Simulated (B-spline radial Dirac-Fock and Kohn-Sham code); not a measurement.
# 2s emission of Ac⁶⁺

System: actinium as Ac⁶⁺, [Xe] 4f14 5d10 6s2 6p3.

Level of theory: independent-particle radiative and Coulomb Auger rates from relativistic LDA hole-state orbitals, with Dirac-Fock energies; a radial B-spline solver.

```
       line  multipole  energy (eV)  rate (s⁻¹)  share (%)
      L1-L2         E1        770.3    4.17e+11     0.0133
      L1-L3         E1       3982.0    1.45e+14       4.62
Lβ4 (L1-M2)         E1      15190.1    1.08e+15       34.5
Lβ3 (L1-M3)         E1      15930.2    1.02e+15       32.5
      L1-M4         E2      16481.0    4.68e+13       1.49
      L1-M5         E2      16631.5    6.98e+13       2.22
Lγ2 (L1-N2)         E1      18732.1    2.88e+14       9.17
Lγ3 (L1-N3)         E1      18923.3    3.06e+14       9.74
      L1-N4         E2      19172.3    7.55e+12      0.240
      L1-N5         E2      19207.8    1.21e+13      0.385
      L1-O2         E1            –    6.77e+13       2.15
Lγ4 (L1-O3)         E1      19679.0    7.30e+13       2.32
      L1-O4         E2      19770.8    1.31e+12     0.0417
      L1-O5         E2      19777.1    2.13e+12     0.0676
      L1-P2         E1      19839.7    7.26e+12      0.231
      L1-P3         E1      19848.5    8.09e+12      0.257
```

The listed lines hold 100.0 % of the radiative rate. A dash stands for an energy that rests on an unreliable hole state. The radiative width is 2.07 eV in the length form and 2.08 eV in the velocity form; the two differ because the transition energies are not eigenvalue differences of the potential that gave the orbitals.

Values without a named source are computed, but for edge energies of neutral atoms, which are taken from tables.
